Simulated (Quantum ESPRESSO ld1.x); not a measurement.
Problem. The californium ion Cf46+, configuration [Kr] 4d10 4f4 5f2 (not the ground configuration). Calculated with ld1.x of Quantum ESPRESSO 7.5: Dirac Kohn-Sham, HCTH/120, spin-unpolarised, spherical densities, point nucleus; open shells fill j = l - 1/2 first.

Spin-orbit splittings of the eigenvalues, e(l+1/2) - e(l-1/2), with zeta = 2 splitting/(2l+1) and mean radii in bohr:

shell  occ.  splitting (eV)  zeta (eV)  <r> j=l-1/2  <r> j=l+1/2
2p        6            5273       3516      0.04098      0.05207
3p        6            1250      833.5       0.1243       0.1437
3d       10           244.6      97.83       0.1234       0.1290
4p        6           380.2      253.4       0.2722       0.3038
4d       10               ?          ?       0.2928       0.3013
4f        4           22.12      6.321       0.2746       0.2784
5p        0           148.5      99.03       0.4978       0.5415
5d        0           29.03      11.61       0.5441       0.5553
5f        2           8.929      2.551       0.5488       0.5533
6f        0           4.815      1.376       0.8797       0.8849

Estimate the 4d splitting.

Solution. 72.73 eV (zeta = 29.09 eV).

Timing: the run behind this took 0.8 s of wall time on one thread of Intel Xeon at 2.6 GHz. The host was shared with other jobs.
